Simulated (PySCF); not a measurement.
Series: (BN)n rings. All species are isolated molecules in the gas phase. Each species was relaxed from one start; no search for lower structures was made at this level. Multiplicities of some members were assumed.

Method: PBE-D3(BJ)/def2-SVP // CAM-B3LYP-D3(BJ)/def2-SVP (PySCF 2.14.0). 

| species | S1 oscillator strength | dipole moment (D) | HOMO–LUMO gap (eV) |
|---|---|---|---|
| cyclo-B5N5 | – | 0.00 | 5.82 |
| cyclo-B6N6 | 0.000 | 0.00 | 4.27 |
| cyclo-B8N8 | 0.000 | 0.00 | 4.11 |
| cyclo-B9N9 | 0.000 | 0.00 | 4.62 |
| cyclo-B10N10 | 0.000 | 0.00 | 4.03 |
| cyclo-B11N11 | 0.000 | 0.00 | 4.39 |
| cyclo-B12N12 | 0.000 | 0.00 | 3.99 |
